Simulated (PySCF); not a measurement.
# Calibrating a computed proton affinity (−ΔH)

These are calculated values, ωB97X-D3(BJ)/def2-TZVP in PySCF (grid level 2) at geometries from PBE0-D3(BJ)/def2-SVP. ωB97X-D3(BJ) is ωB97X-V with D3(BJ) in place of VV10. Thermal corrections: GFN2-xTB frequencies, unscaled, ideal gas at 298.15 K and 1 bar, quasi-RRHO entropy. These were taken at the GFN2-xTB minima.

| molecule | computed / kJ/mol | measured / kJ/mol |
| --- | --- | --- |
| 2,2,2-trifluoro-N,N-dimethylacetamide, `CN(C)C(=O)C(F)(F)F` (C4H6F3NO) | 859 | 849 |
| 4-(trifluoromethyl)pyridine, `FC(F)(F)c1ccncc1` (C6H4F3N) | 911 | ? |
| 1,4-dimethylpyrazole, `Cc1cnn(C)c1` (C5H8N2) | 947 | 928 |
| N,N-dimethylaniline, `CN(C)c1ccccc1` (C8H11N) | 957 | 941 |
| isopropenyloxytrimethylsilane, `C=C(C)O[Si](C)(C)C` (C6H14OSi) | 959 | 931 |
| 1,2-dimethylimidazole, `Cc1nccn1C` (C5H8N2) | 1003 | 985 |

Question: Fit a straight line to the complete rows and predict the measured value of 4-(trifluoromethyl)pyridine, `FC(F)(F)c1ccncc1` (C6H4F3N).

Answer: measured = 50.4 + 0.9274·computed (5 points, rms 5 kJ/mol, correlation 0.994). At 911 this gives 895 kJ/mol; the measured value is 894 kJ/mol, so the fit is off by 1.

Measured values: NIST Chemistry WebBook, evaluated or the median of agreeing entries.

isopropenyloxytrimethylsilane: the gap is larger than usual, and may come from another state, site, conformer or species, from the functional or basis, or from an outlying measurement.

(4-(trifluoromethyl)pyridine) Run with `OMP_NUM_THREADS=1 python redox_run.py task.json out` on 1 thread of Arm Neoverse V1, a shared host. Structures, frequencies and single points: 6.3 min of wall time.
